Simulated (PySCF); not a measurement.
Molecule: SMILES N#Cc1ccccc(=O)c1, C8H5NO.

Bonds (- single, = double, # triple, : aromatic): N1#C2, C2-C3, C3:C4, C4:C5, C5:C6, C6:C7, C7:C8, C8=O9, C8:C10, C10:C3. C4 carries H11; C5 carries H12; C6 carries H13; C7 carries H14; C10 carries H15.

Frames of a GFN2-xTB Langevin trajectory at 400 K; GIAO PBE0/pcSseg-1 shieldings in PySCF 2.14, gas phase, non-relativistic; equivalent atoms averaged within each frame.

Scale: NH3 for ¹⁵N (σ = 267.73 ppm); ¹³C (σ = 186.93 ppm) vs TMS; ¹⁷O (σ = 336.08 ppm) vs H2O (reference shieldings calculated alike). The references are static minima.

Question: How do the shifts (ppm) fluctuate along the trajectory?

Answer: 
| time (fs) | N1 | C8 | C10 | C4 | C7 | C6 | C5 | C3 | C2 | O9 |
| --- | --- | --- | --- | --- | --- | --- | --- | --- | --- | --- |
| optimised geometry | 320.9 | 187.0 | 159.8 | 142.4 | 157.1 | 140.1 | 143.0 | 125.2 | 125.5 | 642.6 |
| 250 | 319.0 | 194.6 | 172.6 | 153.7 | 149.0 | 141.3 | 140.0 | 125.5 | 121.5 | 660.6 |
| 425 | 324.6 | 182.8 | 159.9 | 141.4 | 151.5 | 153.3 | 163.2 | 128.1 | 126.0 | 614.1 |
| 625 | 317.7 | 193.8 | 145.5 | 133.3 | 165.4 | 138.0 | 142.8 | 123.5 | 129.3 | 732.6 |
| 800 | 341.1 | 193.7 | 167.1 | 136.7 | 150.4 | 129.1 | 138.8 | 139.0 | 126.2 | 715.4 |
| 1000 | 337.5 | 185.8 | 155.0 | 146.2 | 160.8 | 142.5 | 153.1 | 125.9 | 128.8 | 636.4 |
| mean of frames | 328.0 | 190.1 | 160.0 | 142.3 | 155.4 | 140.8 | 147.6 | 128.4 | 126.4 | 671.8 |
| standard deviation | 10.7 | 5.4 | 10.5 | 8.0 | 7.2 | 8.7 | 10.4 | 6.1 | 3.1 | 50.8 |

5 frames give an uncertainty of the mean of about the standard deviation over 2.2 at best, since frames this close in time may not be independent; classical motion lacks zero-point vibration, and the reference would need the same averaging.

Cost: 6 timed runs behind this (PBE0/pcSseg-1 NMR shielding; inputs of 15 atoms) needed 25 to 67 s of wall time each (median 27 s), on one thread of Intel Xeon Platinum 8488C or Intel Xeon at 2.7 GHz. The hosts were shared with other jobs, which can slow a run.
